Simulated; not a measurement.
## Ligand exchange: C4H10 + SiH3I → C3H7I + SiH3(CH3)

Species: C4H10 (butane) `CCCC`, singlet; SiH3I `[SiH3]I`, singlet; C3H7I (1-iodopropane) `CCCI`, singlet; SiH3(CH3) (methylsilane), singlet. The partners trade CH3 for I: C–CH3 and Si–I bonds give way to C–I and Si–CH3.

Shapes, held fixed at every level: PBE0-D4/def2-TZVP. Flexible molecules stand in one conformer, not always the lowest. Programs: an electronic-structure code. Electronic energies: no zero-point or thermal term.

| level | kind | ΔE (kJ/mol) | less CCSD(T)/def2-TZVPP | core time (sum over the molecules) |
| --- | --- | --- | --- | --- |
| HF/def2-TZVPP | Hartree–Fock | +95.9 | +19.7 | – |
| PBE-D4/def2-TZVPP | GGA | +76.3 | +0.1 | 19 s |
| r2SCAN-D4/def2-TZVPP | meta-GGA | +80.0 | +3.8 | 31 s |
| B3LYP-D4/def2-TZVPP | global hybrid | +76.6 | +0.4 | 30 s |
| wB97M-V/def2-TZVPP | range-separated hybrid | +80.5 | +4.3 | 69 s |
| wB97X-V/def2-TZVPP | range-separated hybrid | +82.5 | +6.3 | 49 s |
| MP2/def2-TZVPP | perturbation theory | +77.5 | +1.3 | – |
| CCSD(T)/def2-TZVPP | coupled cluster or CI | +76.2 | 0.0 | 6.6 min |

The highest level, CCSD(T)/def2-TZVPP, gives ΔE = +76.2 kJ/mol; the levels span +76.2 to +95.9. The column of differences is taken from that level and isn't an error. No measured value is set beside it here. For atoms past krypton def2 sets carry core potentials with scalar relativity. Correlated rows may include outer-core shells of I, which these sets cover unevenly. Core time is wall time times threads, on shared x86 and Arm servers, and rough.

Cost: 28 timed runs behind this (inputs of 5 to 14 atoms) needed 0.75 s to 3.1 min of wall time each (median 4.5 s), on 1 to 4 threads of Arm Neoverse V1 or Arm Neoverse V2 (where recorded), plus one NVIDIA H100 GPU for one of the runs. Some hosts and some GPUs were shared with other jobs. The program was a development build.
